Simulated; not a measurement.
One change: `B/C(C)=C/Cl` becomes `C/C(C=O)=C\Cl`.

PBE0-D4/def2-TZVP geometries, multiplicity 1. Each molecule was computed in one conformer, which needn't be the lowest.

```json
{"property": "HOMO–LUMO gap (B3LYP/def2-TZVPP) / eV", "`B/C(C)=C/Cl`": "5.20"}
{"property": "LUMO energy (PBE0/def2-TZVPP) / eV", "`B/C(C)=C/Cl`": "-2.14"}
{"property": "LUMO energy (B3LYP/def2-TZVPP) / eV", "`B/C(C)=C/Cl`": "-2.32"}
{"property": "size of the dipole moment (ωB97M-V/def2-TZVPP) / D", "`B/C(C)=C/Cl`": "0.24"}
{"property": "HOMO energy (PBE0/def2-TZVPP) / eV", "`B/C(C)=C/Cl`": "-7.74"}
{"property": "HOMO–LUMO gap (PBE0/def2-TZVPP) / eV", "`B/C(C)=C/Cl`": "5.60"}
```

**Question.** What does the change do to each property? (An estimate is asked.)

**Answer.** The program gave:
| property | `C/C(C=O)=C\Cl` | shift |
| --- | --- | --- |
| HOMO–LUMO gap (B3LYP/def2-TZVPP) / eV | 5.36 | 0.16 |
| LUMO energy (PBE0/def2-TZVPP) / eV | -1.87 | 0.27 |
| LUMO energy (B3LYP/def2-TZVPP) / eV | -2.08 | 0.24 |
| size of the dipole moment (ωB97M-V/def2-TZVPP) / D | 2.00 | 1.76 |
| HOMO energy (PBE0/def2-TZVPP) / eV | -7.69 | 0.05 |
| HOMO–LUMO gap (PBE0/def2-TZVPP) / eV | 5.82 | 0.22 |

With PBE0 the HOMO rises by 0.05 eV and the LUMO rises by 0.27 eV, so the gap widens by about 0.22 eV. PBE moves the HOMO by 0.69 eV and ωB97M-V by -0.04 eV. Dipoles are sizes alone; their direction can turn.

B3LYP here is the variant with VWN-RPA as its local correlation; programs differ in this.

Positive LUMOs are unbound, so they and the gaps depend on the basis.

Wall times of runs on species here (11 atoms): PBE0-D4/def2-TZVPP single point (2 runs), 1.9 to 3.7 s each; wB97M-V/def2-TZVPP single point (2 runs), 6 to 13 s each; PBE0-D4/def2-TZVP relaxation (2 runs), 17 to 67 s each. They ran on 4 threads of Arm Neoverse V1 or Intel Xeon 6975P-C. The hosts were shared, so the times are rough. The program was a development build.
